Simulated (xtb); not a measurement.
xtb input (GFN2-xTB):

```bash
xtb mol.xyz --gfn 2 --sp --chrg 0 --uhf 0
```
mol.xyz:
```
2

B     -0.00000000    -0.00000000    -1.53551455
Br     0.00000000     0.00000000     0.21935922
```

End of the output:

```
         :::::::::::::::::::::::::::::::::::::::::::::::::::::
         ::                     SUMMARY                     ::
         :::::::::::::::::::::::::::::::::::::::::::::::::::::
         :: total energy              -5.222462568530 Eh    ::
         :: gradient norm              0.011904505838 Eh/a0 ::
         :: HOMO-LUMO gap              2.524538701901 eV    ::
         ::.................................................::
         :: SCC energy                -5.244995652018 Eh    ::
         :: -> isotropic ES            0.004634829065 Eh    ::
         :: -> anisotropic ES         -0.000799683184 Eh    ::
         :: -> anisotropic XC         -0.007013233680 Eh    ::
         :: -> dispersion             -0.000669221369 Eh    ::
         :: repulsion energy           0.022533083488 Eh    ::
         :: add. restraining           0.000000000000 Eh    ::
         :: total charge              -0.000000000000 e     ::
         :::::::::::::::::::::::::::::::::::::::::::::::::::::

           -------------------------------------------------
          |                Property Printout                |
           -------------------------------------------------

    * Orbital Energies and Occupations

         #    Occupation            Energy/Eh            Energy/eV
      -------------------------------------------------------------
         1        2.0000           -0.8489236             -23.1004
         2        2.0000           -0.4790558             -13.0358
         3        2.0000           -0.4537584             -12.3474
         4        2.0000           -0.4537584             -12.3474
         5        2.0000           -0.3493641              -9.5067 (HOMO)
         6                         -0.2565890              -6.9821 (LUMO)
         7                         -0.2565890              -6.9821
         8                         -0.0443730              -1.2075
         9                          0.0117506               0.3198
        10                          0.0117506               0.3198
        11                          0.0943134               2.5664
        12                          0.0943134               2.5664
        13                          1.2365388              33.6479
      -------------------------------------------------------------
                  HL-Gap            0.0927751 Eh            2.5245 eV
             Fermi-level           -0.3029766 Eh           -8.2444 eV

     #   Z          covCN         q      C6AA      α(0)
Note: The following floating-point exceptions are signalling: IEEE_DENORMAL
normal termination of xtb
     1   5 B        0.851     0.162    59.101    16.174
     2  35 Br       0.851    -0.162   189.309    22.184

 Mol. C6AA /au·bohr⁶  :        453.926050
 Mol. C8AA /au·bohr⁸  :      24640.480037
 Mol. α(0) /au        :         38.357332

Wiberg/Mayer (AO) data.
largest (>0.10) Wiberg bond orders for each atom

 ---------------------------------------------------------------------------
     #   Z sym  total        # sym  WBO       # sym  WBO       # sym  WBO
 ---------------------------------------------------------------------------
     1   5 B    1.517 --     2 Br   1.517
     2  35 Br   1.517 --     1 B    1.517
 ---------------------------------------------------------------------------

Topologies differ in total number of bonds
Writing topology from bond orders to xtbtopo.mol

molecular dipole:
                 x           y           z       tot (Debye)
 q only:        0.000       0.000      -0.536
   full:       -0.000       0.000       0.566       1.438
molecular quadrupole (traceless):
                xx          xy          yy          xz          yz          zz
 q only:       -0.667       0.000      -0.667       0.000       0.000       1.334
  q+dip:        2.541       0.000       2.541       0.000       0.000      -5.082
   full:        3.466      -0.000       3.466       0.000       0.000      -6.931

           -------------------------------------------------
          | TOTAL ENERGY               -5.222462568530 Eh   |
          | GRADIENT NORM               0.011904505838 Eh/α |
          | HOMO-LUMO GAP               2.524538701901 eV   |
           -------------------------------------------------

------------------------------------------------------------------------
------------------------------------------------------------------------
 total:
 SCF:
```

This state (charge 0, singlet) is run at the relaxed geometry of the species with charge 1 and multiplicity 2.
